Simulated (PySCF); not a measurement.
Br (SMILES [Br+]), charge +1, triplet; HF/aug-cc-pVDZ, TDA (PySCF).

Starting point, a job that works:

Input for PySCF:
```python
from pyscf import gto, scf, tdscf

mol = gto.Mole()
mol.atom = '''
    Br    0.00000000    0.00000000    0.00000000
'''
mol.basis = 'aug-cc-pvdz'
mol.charge = 1
mol.spin = 2
mol.verbose = 3
mol.build()

mf = scf.UHF(mol)
mf.kernel()
td = mf.TDA()
td.nstates = 5
td.kernel()
td.analyze()
```

It converges to -2571.97294 Eh.

Edit:
```diff
 mf = scf.UHF(mol)
+mf.max_cycle = 2
 mf.kernel()
```

What happens when this is run?

The response ran on an unconverged SCF. The run doesn't converge: `WARN: Ground state SCF is not converged`.

Edit:
```diff
 td.nstates = 5
+td.analyze()
 td.kernel()
-td.analyze()
```

What happens when this is run?

td.analyze() was called ahead of td.kernel(). The run stops with an error: `TypeError: unsupported operand type(s) for *: 'NoneType' and 'float'`.
